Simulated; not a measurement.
The numbers below are computed, except where a source is named.
F2+, configuration [He] 2s2 2p3. Level of theory: Dirac Kohn-Sham, PBE, spin-unpolarised, spherical densities, point nucleus; open shells are shared between the two j in proportion to 2j + 1; speed of light set to 171.295 atomic units (1.25 times the physical value, a model run) (a radial shooting solver on a logarithmic mesh with Libxc functionals).

Normalised radial functions P(r) = r R(r) (large component), r in bohr:

r          1s1/2   2p1/2
0.006798  0.3323  0.0012
0.00837   0.4032  0.0017
0.01022   0.4842  0.0026
0.01249   0.5793  0.0038
0.01537   0.6947  0.0056
0.01878   0.8227  0.0083
0.02312   0.9739  0.0123
0.02824   1.1358  0.0178
0.03449   1.3113  0.0258
0.04246   1.5030  0.0378
0.05186   1.6877  0.0540
0.06335   1.8609  0.0767
0.07799   2.0121  0.1091
0.09526   2.1105  0.1514
0.1164    2.1427  0.2069
0.1433    2.0877  0.2813
0.175     1.9393  0.3703
0.2154    1.6892  0.4806
0.2631    1.3772  0.6002
0.3214    1.0316  0.7257
0.3957    0.6856  0.8503
0.4833    0.4088  0.9487
0.5903    0.2101  1.0063
0.7268    0.0869  1.0046
0.8877    0.0297  0.9352
1.084     0.0078  0.8045
1.335     0.0014  0.6244
1.63      0.0002  0.4392
2.007     0.0000  0.2668
2.452     0.0000  0.1413
2.995     0.0000  0.0618

1s1/2: eigenvalue -709.98 eV, 0 radial nodes, <r> = 0.176 bohr, 90 % of the charge inside 0.316 bohr. 2p1/2: eigenvalue -49.041 eV, 0 radial nodes, <r> = 0.896 bohr, 90 % of the charge inside 1.50 bohr.

Time and hardware: the calculation behind this needed 0.06 s on one thread (processor not recorded).
